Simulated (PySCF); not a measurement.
Geometry:
```json
{"atom": "Cu1", "x (Å)": "0.008", "y (Å)": "-0.024", "z (Å)": "-2.788"}
{"atom": "N2", "x (Å)": "0.006", "y (Å)": "-0.012", "z (Å)": "-0.865"}
{"atom": "C3", "x (Å)": "0.789", "y (Å)": "-0.852", "z (Å)": "-0.173"}
{"atom": "C4", "x (Å)": "0.815", "y (Å)": "-0.874", "z (Å)": "1.216"}
{"atom": "C5", "x (Å)": "-0.002", "y (Å)": "0.010", "z (Å)": "1.916"}
{"atom": "C6", "x (Å)": "-0.815", "y (Å)": "0.883", "z (Å)": "1.198"}
{"atom": "C7", "x (Å)": "-0.782", "y (Å)": "0.840", "z (Å)": "-0.190"}
{"atom": "H8", "x (Å)": "1.415", "y (Å)": "-1.530", "z (Å)": "-0.760"}
{"atom": "H9", "x (Å)": "1.470", "y (Å)": "-1.576", "z (Å)": "1.734"}
{"atom": "H10", "x (Å)": "-0.005", "y (Å)": "0.018", "z (Å)": "3.009"}
{"atom": "H11", "x (Å)": "-1.472", "y (Å)": "1.593", "z (Å)": "1.701"}
{"atom": "H12", "x (Å)": "-1.404", "y (Å)": "1.508", "z (Å)": "-0.791"}
{"atom": "I13", "x (Å)": "0.008", "y (Å)": "-0.037", "z (Å)": "-5.185"}
```

Geometry: PBE0-D3(BJ)/def2-SVP; GIAO shifts from PySCF 2.14, gas phase, scalar relativity only through the core potential, averaged over equivalent atoms.

At PBE0/pcSseg-1 (pcSseg-2 on Cu, def2-TZVP on I) (250 basis functions, 78 s wall time on 1 thread of an Arm Neoverse V1, shared host):
```csv
atoms,δ (ppm)
N2,283.4
C3/C7,155.8
C5,145.1
C4/C6,131.4
H8/H12,8.69
H10,8.01
H9/H11,7.58
```

Referencing at the same level of theory: 15N (σref 265.67) vs NH3; 13C (σref 184.41), 1H (σref 31.27) vs TMS.

Task: What do these become at PBE/pcSseg-1 (pcSseg-2 on Cu, def2-TZVP on I)?

Result: 
```csv
atoms,"δ at PBE/pcSseg-1 (pcSseg-2 on Cu, def2-TZVP on I)",change
N2,274.6,-8.8
C3/C7,150.9,-4.9
C5,139.9,-5.2
C4/C6,130.3,-1.1
H8/H12,8.48,-0.21
H10,7.67,-0.34
H9/H11,7.35,-0.23
```

Referencing at the same level of theory: 15N (σ = 265.06 ppm) vs NH3; 13C (σ = 180.03 ppm), 1H (σ = 31.20 ppm) against TMS.

The largest change is at N2 (nitrogen bonded to 2 C, Cu). Cost: 250 basis functions, 100 s wall time on 1 thread of an Arm Neoverse V1, shared host. The order of the carbon signals is the same at both levels.

I is described by an effective core potential, so it has no shielding of its own here; spin–orbit effects on the atoms bonded to it, which can be large, are absent, and the values of these neighbours are rough. Experimental scales use liquid or dissolved standards, which lie at an offset from isolated NH3 (liquid NH3: subtract about 20 ppm). Unscaled 15N shifts of sp2 nitrogen come out 20 to 40 ppm too high even then.
